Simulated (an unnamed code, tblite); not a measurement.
Cost and result up the ladder for tetracene (C18H12) (30 atoms). The state is a singlet with charge 0. Geometry: PBE-D4/def2-SVP.

The unnamed code on 8 threads of Intel Xeon Platinum 8259CL on a shared host; xTB runs through tblite. Times are rough, summed over both states, and most runs start from the orbitals of an earlier one. PBE0-D4/def2-TZVP serves as the yardstick here, not as an exact answer. The other state is a doublet.

The xTB rows come from tblite. LC-ωPBE has ω = 0.4 bohr⁻¹. Single mean-field runs in def2-TZVP are fitted with def2-universal-jkfit.

Raw xTB energies of ions are shifted by several eV.

```csv
level,functions,wall time,vertical IE (eV),difference from PBE0-D4/def2-TZVP (eV)
GFN2-xTB,84,-,11.61,4.97
GFN1-xTB,96,-,12.56,5.92
PBE-D4/def2-TZVP,630,26 s,6.57,-0.06
PBE0-D4/def2-TZVP,630,65 s,6.64,0.00
LC-ωPBE/def2-TZVP (with forces),630,88 s,6.84,0.21
```
